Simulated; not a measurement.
Compare A (`C1CCC2(CC1)CCCC2`) with its isomer B (`C1CC[C@H]2CCCC[C@@H]2C1`).

Isolated molecules relaxed with PBE0-D4/def2-TZVP; ΔE leaves out vibrations. CBS: MP2 limit from def2 TZ/QZ plus the TZ coupled-cluster correction, frozen cores. DFT in def2-TZVPP. B3LYP here is the variant with VWN-RPA as its local correlation; programs differ in this.

Question: Which is lower in electronic energy at CCSD(T)/CBS, and by how much? (An estimate is asked.)

Answer: The calculation gave: B, by 7.0 kcal/mol.

Question: Give E(B) − E(A) in kcal/mol with PBE0-D4, MP2/def2-TZVPP, CCSD(T)/def2-TZVPP, ωB97M-V, LDA (SPW92), B3LYP, PBE-D4. (Estimate.)

Answer: Computed: PBE0-D4 -7.3, MP2/def2-TZVPP -6.2, CCSD(T)/def2-TZVPP -6.6, ωB97M-V -6.7, LDA (SPW92) -8.0, B3LYP -8.1, PBE-D4 -6.9. None reverses the order clearly.

Largest T1 diagnostic: 0.009.

The D4 term adds +0.8 kcal/mol with B3LYP and +0.5 kcal/mol with PBE0; it sums over pairs of atoms, weighted by their polarisabilities, and B3LYP, whose exchange is more repulsive, gets the larger term. In def2-TZVPP, CCSD(T) changes the Hartree–Fock value by +2.4 kcal/mol (the triples alone add +0.4 kcal/mol) and MP2 changes it by +2.8 kcal/mol.

Wall-clock times of runs on species here (28 atoms): PBE-D4/def2-TZVPP single point (2 runs), 4.9 to 7.5 s each; CCSD(T)/def2-TZVPP single point (2 runs), 2.2 to 2.4 min each. They ran on one NVIDIA H100 GPU, with 4 threads of AMD EPYC 7R13. The hosts and some GPUs were shared with other jobs. The program was a development build.
